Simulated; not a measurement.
Polarisability of the caesium ion Cs7+, [Kr] 4d10 5s2, at imaginary frequency. Method: scalar-relativistic Kohn-Sham, LDA (Slater exchange, Perdew-Wang correlation), spin-polarised, spherical densities, finite nucleus; Fermi nuclear charge, rms radius 4.8041 fm; computed with a radial shooting solver on a logarithmic mesh with Libxc functionals. Response by self-consistent Sternheimer equations with the Hartree and adiabatic LDA kernel, the relativistic mass of each level held fixed and spin-orbit coupling left out.

w (hartree)  alpha1(iw) (bohr^3)  alpha2(iw) (bohr^5)
0.00266                    3.640                5.079
0.0143                     3.639                5.078
0.0360                     3.634                5.076
0.0697                     3.615                5.069
0.118                      3.570                5.052
0.186                      3.472                5.013
0.280                      3.284                4.931
0.413                      2.963                4.770
0.605                      2.493                4.464
0.892                      1.928                3.923
1.35                       1.382                3.084
2.12                      0.9314                2.046
3.59                      0.5581                1.101
6.94                      0.2454               0.4527
17.5                     0.06061               0.1021

Static values: alpha1 = 3.640 bohr^3 (0.5394 angstrom^3; uncoupled 6.460), alpha2 = 5.079 bohr^5, alpha3 = 14.98 bohr^7. C6 = 10.75, C8 = 94.43, triple-dipole C9 = 26.01 atomic units. One-pole (London) frequency 4 C6 / (3 alpha1^2) = 1.082 hartree, against 3.871 for minus the highest occupied eigenvalue.

The calculation behind this took 1.2 s on one thread (processor not recorded).
